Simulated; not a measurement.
The numbers below are computed, except where a source is named.
Removal energies from the thorium ion Th13+, [Xe] 4f14 5d(3/2: 4, 5/2: 5), by Delta-SCF beside the eigenvalue of the level emptied. Code: a radial shooting solver on a logarithmic mesh with Libxc functionals. Model: Dirac Kohn-Sham, relativistic LDA (MacDonald-Vosko exchange, VWN5 correlation), spin-unpolarised, spherical densities, finite nucleus; Fermi nuclear charge, rms radius of each element as measured or else 0.836 A^(1/3) + 0.57 fm. Sub-shells are occupied by j as written (lower j first in brackets).

| removed from | final configuration | Delta-SCF (eV) | -eigenvalue (eV) |
|---|---|---|---|
| 5d5/2 | [Xe] 4f14 5d(3/2: 4, 5/2: 4) | 287.03 | 274.72 |
| 5d3/2 | [Xe] 4f14 5d(3/2: 3, 5/2: 5) | 294.91 | 282.34 |
| 5p3/2 | [Kr] 4d10 4f14 5s2 5p(1/2: 2, 3/2: 3) 5d(3/2: 4, 5/2: 5) | 381.77 | 368.21 |
| 5p1/2 | [Kr] 4d10 4f14 5s2 5p(1/2: 1, 3/2: 4) 5d(3/2: 4, 5/2: 5) | 430.87 | 416.30 |

Cost: 5 timed runs behind this took 0.12 to 0.13 s of wall time each (median 0.13 s), on one thread (processor not recorded).
